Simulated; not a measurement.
CH$_{5}$BOSSi from Hartree–Fock to CCSD(T)

Cartesian coordinates in Å:
```
O 0.2684 2.0941 -0.4808
C 0.2936 0.8097 -0.1133
S 1.0632 0.4465 1.4112
B -0.1934 -0.2676 -1.0186
Si -0.6219 -1.8976 -0.1996
H 0.7902 2.6375 0.1218
H 0.5858 1.5003 2.1159
H -0.3926 -0.0597 -2.1778
H -0.6607 -2.1671 1.2601
H -1.1325 -3.0961 -0.9188
```

The species carries charge 0 and has multiplicity 1. The bonds changed during the relaxation, so this is another structure than the one it started from. The structure was optimised at the PBE0-D4/def2-TZVP level. It is one conformer, not always the lowest. Frozen core, restricted reference. CBS rows extrapolate triple and quadruple zeta; past MP2 they add the triple-zeta difference.

```tsv
basis	HF (Eh)	MP2 corr.
def2-SVP	-826.35976	-0.64888
def2-TZVPP	-826.76735	-0.81519
def2-QZVPP	-826.79379	-0.87520
```

Q: Estimate the CCSD correlation energy and the (T) correction in each basis where they were run (hartree).

A: 
```json
{"basis": "def2-SVP", "CCSD corr.": "-0.69673", "(T)": "-0.02821"}
{"basis": "def2-TZVPP", "CCSD corr.": "-0.85588", "(T)": "-0.04431"}
{"basis": "CBS(def2)", "CCSD corr.": "-0.96034", "(T)": "as TZ"}
```

Wall-clock times of runs on this molecule (10 atoms): PBE0-D4/def2-SVP single point, 0.9 s; CCSD(T)/def2-SVP single point, 3.3 s; PBE0-D4/def2-TZVP relaxation, 24 s; PBE0-D4/def2-TZVP vibrational analysis, 2 min. They ran on 4 threads of Arm Neoverse V2. The hosts were shared, so the times are rough. The program was a development build.
